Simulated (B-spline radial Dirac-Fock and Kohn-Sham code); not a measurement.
The computed values come from a radial finite-basis atomic code: Dirac-Fock energy differences between relaxed states, corrected for Breit and QED terms. Correlation energy is missing from these numbers.

Question: Identify the element and charge state from the binding energies below (tabulated ground configuration; the least bound level is included).

| level | binding energy (eV) |
| --- | --- |
| L2 | 323.6 |
| L3 | 321.9 |
| M1 | 113.7 |

Answer: Cl⁶⁺: Z = 17 with 11 electrons, [Ne] 3s1.

Question: An atom or ion in its tabulated ground configuration has these computed binding energies (the last is its least bound level). Which is it?

```tsv
level	binding energy (eV)
L1	19555.8
L3	16112.2
M3	5012.9
M4	4497.8
N1	2440.6
N3	2112.8
N6,7	1566.4
```

Answer: Rn³⁷⁺: Z = 86 with 49 electrons, [Kr] 4d10 4f3.

Question: Identify the element and charge state from the binding energies below (tabulated ground configuration; the least bound level is included).

| level | binding energy (eV) |
| --- | --- |
| K | 13602.9 |
| L1 | 2561.0 |
| L2 | 2383.6 |
| L3 | 2341.4 |
| M1 | 939.6 |
| M2,3 | 886.1 |

Answer: Se²¹⁺: Z = 34 with 13 electrons, [Ne] 3s2 3p1. The hydrogen-like estimate √(E/Ry) = 31.6 for the K level lies 2.4 below Z; the outermost level, at 886.1 eV, points to the charge.

Question: An atom or ion in its tabulated ground configuration has these computed binding energies (the last is its least bound level). Which is it?

```csv
level,binding energy (eV)
2s,22047.1
3s,6275.2
3p1/2,5916.7
3d3/2,4518.0
4s,2257.6
4p1/2,2095.9
4f7/2,1220.9
```

Answer: Pa³¹⁺: Z = 91 with 60 electrons, [Kr] 4d10 4f14.

Question: An atom or ion in its tabulated ground configuration has these computed binding energies (the last is its least bound level). Which is it?

```tsv
level	binding energy (eV)
L2	23600.4
M3	6858.2
M4	6301.4
M5	6119.6
N1	3700.3
N3	3241.7
N4,5	2963.5
```

Answer: U⁵¹⁺: Z = 92 with 41 electrons, [Kr] 4d5.
